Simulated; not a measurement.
Results of a calculation; reference values are marked as such.
Neutral lithium, 3 electrons, occupied as [He] 2s(up 1, down 0). Level of theory: non-relativistic Kohn-Sham, PBE, spin-polarised, spherical densities, point nucleus (a radial shooting solver on a logarithmic mesh with Libxc functionals).

Normalised radial functions P(r) = r R(r), r in bohr:

```
   r/bohr * 1s up, o 1s down (the largest magnitude, 1.18, reaches the edge; | marks zero, & curves that meet)
   0.0283 |          &
   0.0314 |           &
  0.03512 |             &
  0.03897 |              &
  0.04324 |               &
  0.04798 |                 &
  0.05324 |                   &
  0.05955 |                     &
  0.06607 |                       &
  0.07332 |                         &
  0.08135 |                           &
  0.09099 |                             &
    0.101 |                               &
    0.112 |                                  &
   0.1243 |                                    &
   0.1379 |                                       &
   0.1543 |                                         &
   0.1712 |                                            &
     0.19 |                                              &
   0.2108 |                                                &
   0.2358 |                                                  &
   0.2616 |                                                    &
   0.2903 |                                                     &
   0.3221 |                                                      &
   0.3574 |                                                      &
   0.3997 |                                                      &
   0.4435 |                                                     &
   0.4922 |                                                   &
   0.5461 |                                                 &
   0.6108 |                                              *o
   0.6778 |                                           &
    0.752 |                                        &
   0.8345 |                                    &
   0.9259 |                               &
    1.036 |                          &
    1.149 |                      &
    1.275 |                  &
    1.415 |              &
    1.583 |          &
    1.756 |       &
    1.948 |     &
    2.162 |   &
    2.399 |  &
    2.683 | &
    2.977 |&
    3.304 o*
    3.666 &
      4.1 &
     4.55 &
    5.048 &
    5.601 &
    6.215 &
    6.952 &
    7.714 &
    8.559 &
    9.498 &
    10.62 &
    11.79 &
    13.08 &
```

1s up: eigenvalue -51.737 eV, 0 radial nodes, <r> = 0.582 bohr, 90 % of the charge inside 1.06 bohr. 1s down: eigenvalue -51.511 eV, 0 radial nodes, <r> = 0.582 bohr, 90 % of the charge inside 1.06 bohr.

The calculation behind this took 0.09 s of wall time on one thread (processor not recorded).
